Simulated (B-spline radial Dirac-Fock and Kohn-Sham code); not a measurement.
Ionisation of each subshell: Md⁶⁸⁺

System: mendelevium as Md⁶⁸⁺ in the configuration 1s2 2s2 2p6 3s2 3p6 3d10 4s2 4p3; nuclear rms radius 5.8921 fm (A = 258).

The computed values come from a radial atomic solver: Dirac-Fock energy differences between relaxed states, corrected for Breit and QED terms. Correlation and solid-state effects are left out. Energies are counted from the vacuum level. Subshells whose hole state is unreliable or did not converge are left out.

All terms are in eV, carry their sign (relaxation lowers the binding energy) and add up to the binding energy; ⟨r⟩ is the mean radius of the orbital in the initial state.

```tsv
subshell	−ε (Koopmans)	relaxation	Breit	QED	binding energy	⟨r⟩ (bohr)
K	151154.8	-67.68	-669.85	-359.18	150058.1	0.012
L1	33042.0	-24.91	-89.30	-63.67	32864.1	0.049
L3	25920.5	-23.56	-72.34	-9.16	25815.4	0.050
M1	11727.0	-5.03	-20.56	-15.46	11685.9	0.125
M3	9778.9	-4.38	-15.96	-2.78	9755.7	0.136
M4	9165.2	-6.18	-14.74	0.85	9145.1	0.116
M5	8870.9	-5.47	-10.17	0.16	8855.5	0.122
N1	5694.4	-0.59	-7.12	-5.26	5681.4	0.250
N2,3	5159.8	-0.56	-7.22	-0.95	5151.1	0.271
```

For the deepest level, K (1s), the Breit terms make up -0.446 % of the binding energy, QED -0.239 % and orbital relaxation -0.045 %.

Spin-orbit splittings: 3d 289.6 eV.

Going to the tabulated ground configuration of the next ion removes an electron from N2,3 (4p), computed at 5151.1 eV. NIST lists 4970 ± 50 eV as the ionisation energy of this species (theoretical), -181.10 eV from the computed value. Where a p, d or f shell is open in either ion the computed value averages over both j values and all terms, while the table refers to the lowest levels; that difference holds spin-orbit splitting (largest in heavy or highly charged ions), term energies where several electrons share open shells, and correlation, and it can reach 10 % or more.
